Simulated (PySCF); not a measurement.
Stepwise substitution at one centre (Al N(CH3)2-I). Gas-phase values, no solvent. One relaxed conformer stands for each flexible species; it need not be the lowest. Strings in code marks are SMILES.

The T1 excitation (TDA) from two functionals at the same geometries (B3LYP-D3(BJ)/def2-SVP), both in PySCF: PBE-D3(BJ)/def2-TZVP and B3LYP-D3(BJ)/def2-TZVP. B3LYP has the VWN-RPA correlation part, as in Gaussian. Excitations are Tamm–Dancoff values on a coarser integration grid. The basis has no diffuse functions, so Rydberg states are missing or too high.

| species | B3LYP-D3(BJ)/def2-TZVP (eV) |
|---|---|
| 0 of 3 N(CH3)2 replaced by I (`[N](C)([Al]([N](C)C)[N](C)C)C`) | 4.57 |
| 1 of 3 N(CH3)2 replaced by I | 4.25 |
| 2 of 3 N(CH3)2 replaced by I (`C[N](C)[Al]([I])[I]` (C–N–Al–I torsion 0°)) | 3.99 |
| 3 of 3 N(CH3)2 replaced by I (`[I][Al]([I])[I]`) | 4.09 |

Problem. What does PBE-D3(BJ)/def2-TZVP give for each?

Solution. 
- 0 of 3 N(CH3)2 replaced by I (`[N](C)([Al]([N](C)C)[N](C)C)C`): 4.01
- 1 of 3 N(CH3)2 replaced by I: 3.71
- 2 of 3 N(CH3)2 replaced by I (`C[N](C)[Al]([I])[I]` (C–N–Al–I torsion 0°)): 3.43
- 3 of 3 N(CH3)2 replaced by I (`[I][Al]([I])[I]`): 3.74
Over these rows, drawn at random from the members with no instability flagged (it was tested for open shells, ions and some series alone), PBE minus B3LYP-D3(BJ): mean -0.50 eV, from -0.56 eV to -0.35 eV.
